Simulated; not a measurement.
Rg, configuration [Rn] 5f14 6d10 7s1 (a chosen configuration; the ground configuration is not known). All-electron calculation, scalar-relativistic Kohn-Sham, PBE, spin-polarised, spherical densities, finite nucleus; open shells are filled with parallel spins first (spin-orbit coupling, left out, can overturn this in heavy ions); Fermi nuclear charge, rms radius 6.05 fm (estimated from 0.836 A^(1/3) + 0.57 fm). Program: a radial shooting solver on a logarithmic mesh with Libxc functionals. Some entries of the table are withheld. Estimate them.

orbital  occ.  eigenvalue (hartree)  <r^2> (bohr^2)  r(max) (bohr)
1s up       1             -6889.774       0.0001453       0.005403
1s down     1             -6889.773       0.0001453       0.005403
2s up       1             -1396.001        0.002114        0.03492
2s down     1             -1396.000        0.002114        0.03492
2p up       3             -1055.894        0.002181        0.03224
2p down     3             -1055.894        0.002181        0.03224
3s up       1             -372.9267         0.01374         0.1010
3s down     1             -372.9264         0.01374         0.1010
3p up       3             -282.0646         0.01639         0.1092
3p down     3             -282.0643         0.01639         0.1092
3d up       5             -225.7567         0.01399        0.09050
3d down     5             -225.7565         0.01399        0.09050
4s up       1             -105.6953         0.06143         0.2238
4s down     1             -105.6950         0.06143         0.2238
4p up       3             -76.28424         0.07744         0.2499
4p down     3             -76.28383         0.07744         0.2499
4d up       5             -54.85392         0.08355         0.2526
4d down     5             -54.85348         0.08355         0.2526
4f up       7             -34.80360         0.07576         0.2131
4f down     7             -34.80318         0.07576         0.2131
5s up       1             -26.92834          0.2380         0.4468
5s down     1             -26.92787          0.2380         0.4468
5p up       3             -17.17834          0.3188         0.5109
5p down     3             -17.17775          0.3188         0.5109
5d up       5              -9.42091          0.4112         0.5624
5d down     5              -9.42002          0.4112         0.5624
6s up       1              -4.62347           1.008         0.8908
6s down     1              -4.62253           1.007         0.8909
5f up       7                   (1)          0.6213         0.6257
5f down     7                   (2)          0.6210         0.6256
6p up       3              -2.06263           1.614          1.085
6p down     3              -2.06000           1.608          1.085
7s up       1              -0.31639           7.518          2.158
7s down     0              -0.29336           7.614          2.151
6d up       5              -0.24024           4.138            (3)
6d down     5              -0.22607           4.079            (4)

Answer. 
(1) 5f up eigenvalue (hartree): -2.31960
(2) 5f down eigenvalue (hartree): -2.31853
(3) 6d up r(max) (bohr): 1.448
(4) 6d down r(max) (bohr): 1.441

The calculation behind this took 0.51 s of wall time on one thread (processor not recorded).
